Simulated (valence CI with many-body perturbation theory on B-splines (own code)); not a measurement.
## Sensitivity of CI+MBPT for Fr74+

Computed by valence CI with perturbative core correlation (CI+MBPT): three valence electrons over a frozen Dirac-Fock core [Ne], radial functions for each j: 6 s, 6 p, 5 d, 3 f, 1 g, with the one-electron correlation potential Σ1, the two-electron term Σ2, the three-electron term Σ3, Breit, model QED; selected CI, second order for the rest, scaled by the run's own slope (own B-spline code, finite nucleus).

The last digits are not significant, and no measured levels were compared; by estimate large intervals hold to a few tenths of a per cent, small ones and those within an open d or f shell to about a per cent.

The reference run has the lowest level (3s^2 3p1/2) J=1/2 and an ionisation energy of 10070.3 eV. Its largest variational space holds 2829 state functions.

Levels are named by their leading jj configuration (3d3/2^4 stands for four electrons in 3d with j = 3/2), which in mixed levels can hold well under half, so a name can repeat and another be missing. Letters in brackets count levels of one name in rising energy.

Changed runs:
A. hole-hole ladder in Σ2 on → off; Davidson tolerance 2e-05 → 0.0003
B. box radius (bohr) 1.1238 → 3.16; highest l with Σ1, explicit Σ2 and valence Breit (higher l get mean screening factors) 3 → 1
C. highest l in the core sums 6 → 4
D. box radius (bohr) 1.1238 → 0.47 (bad on purpose)

Excitation energies of the reference run in cm⁻¹, and shifts in cm⁻¹:

| Level | Reference | A | B | C | D |
| --- | --- | --- | --- | --- | --- |
| (3s 3p1/2^2) J=1/2 | 1774910 | +54 | +131 | -63 | -332 |
| (3s^2 3p3/2) J=3/2 | 6432710 | -56 | -1.7 | +20 | +2274 |
| (3s 3p1/2 3p3/2) J=3/2 [a] | 7892800 | -124 | -718 | -43 | +1854 |
| (3s 3p1/2 3p3/2) J=5/2 | 8078770 | -59 | -31 | -43 | +1889 |
| (3s 3p1/2 3p3/2) J=3/2 [b] | 8261740 | -42 | -5572 | -90 | +1553 |
| (3s 3p1/2 3p3/2) J=1/2 | 8381220 | -4.8 | +236 | -42 | +2054 |
| (3s^2 3d3/2) J=3/2 | 8778810 | -198 | -17652 | -181 | +828 |
| (3s 3p1/2 3d3/2) J=3/2 [a] | 9945690 | -196 | -19144 | -250 | +286 |
| (3s^2 3d5/2) J=5/2 | 10062600 | -253 | -26816 | -203 | +734 |
| (3p1/2^2 3p3/2) J=3/2 | 10090900 | -44 | -9655 | -184 | +933 |
| (3s 3p1/2 3d3/2) J=5/2 | 10162800 | -281 | -18988 | -294 | -96 |
| (3s 3p1/2 3d3/2) J=1/2 | 10436100 | -275 | -33905 | -293 | -26 |
| Ionisation energy (eV) | 10070.3 | -0.032 | -0.06 | +0.016 | -0.17 |

Timing: 5 timed runs behind this took 5.4 to 8.5 s of wall time each (median 7.7 s), on one thread of Arm Neoverse V1. The hosts were shared with other jobs, which can slow a run.
